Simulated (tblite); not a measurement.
C4H9FGe.
Structure used (GFN2-xTB), in Å, numbered top down from 1:
```xyz
15
C4H9FGe angstrom
C     -1.563    1.335   -0.467
C     -0.983    0.213   -0.071
C     -1.567   -1.142   -0.318
Ge     0.754    0.251    0.879
C      2.358   -0.279   -0.151
F      1.044    1.948    1.276
H     -2.507    1.340   -0.992
H     -1.112    2.295   -0.275
H     -2.547   -1.069   -0.785
H     -1.660   -1.687    0.622
H     -0.910   -1.720   -0.970
H      0.700   -0.363    2.271
H      3.253   -0.092    0.436
H      2.325   -1.331   -0.415
H      2.413    0.309   -1.064
```

All values are computed: GFN2-xTB (tblite) harmonic vibrations without scaling, gas phase. The method is semi-empirical: single wavenumbers can be off by several per cent or more. Modes of hydrogen on germanium can be 10 to 20 % off. One conformer, not necessarily the lowest.

Harmonic wavenumbers (cm⁻¹): 25.6, 98.9, 102.3, 125.3, 138.8, 172.3, 255.9, 319.2, 369.2, 457.3, 520.7, 571.1, 602.5, 617.6, 695.7, 767.1, 799.5, 907.5, 953.8, 1005.4, 1037.5, 1177.3, 1305.8, 1391.5, 1407.5, 1445.5, 1446.2, 1472.8, 1477.6, 1685.0, 1830.8, 2985.3, 2999.2, 3016.3, 3021.5, 3023.0, 3033.3, 3060.8, 3103.0.

A = 3416, B = 1799, C = 1399 MHz; mass 149.990 u (most abundant isotopes); point group C1, symmetry number 1.

What is the zero-point energy?

Half the sum of the wavenumbers: 24713 cm⁻¹ = 295.63 kJ/mol.

Entropy at 200 K, 1 bar (ideal gas, RRHO, classical rotation)?

Translation 163.05, rotation 112.24, vibration 84.72: S = 360.0 J/(mol K).

And Cp and H(200 K) − H(0)?

Cp = 114.93 J/(mol K), of which vibrations give 81.67 (their classical limit is 39 R = 324.3); H(200 K) − H(0) = 15.44 kJ/mol without the zero-point energy, 8.79 from vibrations.

Which modes carry the vibrational entropy at 200 K?

25.6 cm⁻¹: 22.39; 98.9 cm⁻¹: 11.32; 102.3 cm⁻¹: 11.05; 125.3 cm⁻¹: 9.45; 138.8 cm⁻¹: 8.66; 172.3 cm⁻¹: 7.04 J/(mol K); the other 33 give 14.80 together.

How do the functions run with temperature in this model?

| T (K) | S (J/(mol K)) | Cp (J/(mol K)) | H − H(0) (kJ/mol) | G − H(0) (kJ/mol) | ln q(vib) |
| --- | --- | --- | --- | --- | --- |
| 100 | 293.6 | 80.1 | 5.65 | -23.70 | 2.17 |
| 300 | 412.7 | 146.8 | 28.55 | -95.27 | 7.46 |
| 500 | 500.6 | 198.6 | 63.38 | -186.90 | 12.18 |
| 800 | 605.9 | 249.6 | 131.24 | -353.52 | 18.49 |
| 1000 | 664.2 | 272.6 | 183.56 | -480.67 | 22.26 |

q(vib) and H(0) count from the zero-point level.

Hindered rotation and anharmonicity are outside this model. Other conformers, if any are populated, would add a mixing term that is left out. The structure is chiral; the term R ln 2 for an equal mix with its mirror image is left out.

Run time: the GFN2-xTB harmonic vibrations run behind this (15 atoms in its input) took 0.34 s on one thread of Arm Neoverse V2, with a peak memory of 0.18 GiB. The host was shared, so the time is rough.
